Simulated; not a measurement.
PBE against PBE0 for [HfCl2(OH)]+, multiplicity 1. Each level is taken at its own relaxed geometries (where no basis is named, def2-TZVP with def2 ECPs; DFT functionals carry a dispersion term only where D3 is named).

The structure compared is the lowest at PBE0 among those that both levels reach and that pass the checks made (modes over 15 cm⁻¹, clear bonding, no singlet with degenerate open orbitals and, where defined, T1 under 0.022 for singlets or 0.03 for open shells and <S²> within 0.1 of the pure value). Its geometry at PBE0:

```xyz
5

Hf     0.4189     0.1897     0.5430
Cl     2.1334    -1.0732    -0.2465
Cl     0.5997     2.3116    -0.2463
O     -1.1925    -0.5404     0.0233
H     -1.9594    -0.8878    -0.4414
```
Charge +1, spin multiplicity 1.

```
quantity                                                          PBE   PBE0  PBE − PBE0
--------------------------------------------------------------  -----  -----  ----------
C2v saddle (mode on H/O atoms) above the Cs minimum (kcal/mol)    4.4    3.1        +1.3
mean Cl–Hf bond (Å)                                             2.282  2.271      +0.010
mean O–H bond (Å)                                               0.972  0.962      +0.010
mean O–Hf bond (Å)                                              1.858  1.844      +0.014
highest mode (cm⁻¹)                                              3739   3881        -141
harmonic zero-point energy (kcal/mol)                            9.34   9.71       -0.37
```

Energy differences are electronic, without zero-point terms. The ab initio and DFT runs are restricted. Only some starts were tried; other isomers or loose complexes may lie lower. Modes are matched by rank, not by symmetry. 

PBE0 is itself an approximate functional, so these are differences between two approximations. Differences are taken before rounding.
Like structures have the same bonds, angles within 12° and torsions within 30°; open shells and d-metal species must also agree within 0.045 Å and 12 % in the top mode, and such a diatomic may not be both longer by over 0.015 Å and stiffer by over 3 % at one level, to screen out the grossest mismatches of electronic state.
Spin–orbit coupling is left out, which matters for heavy atoms.
Bonds are judged by distance (1.2 times the sum of covalent radii, 1.32 for bridging hydrogen, 1.5 where pieces are held stiffly; atoms across a flat four-ring of two O, N, S or halogen bridges, and doubly bridged s-block atoms, are not joined).
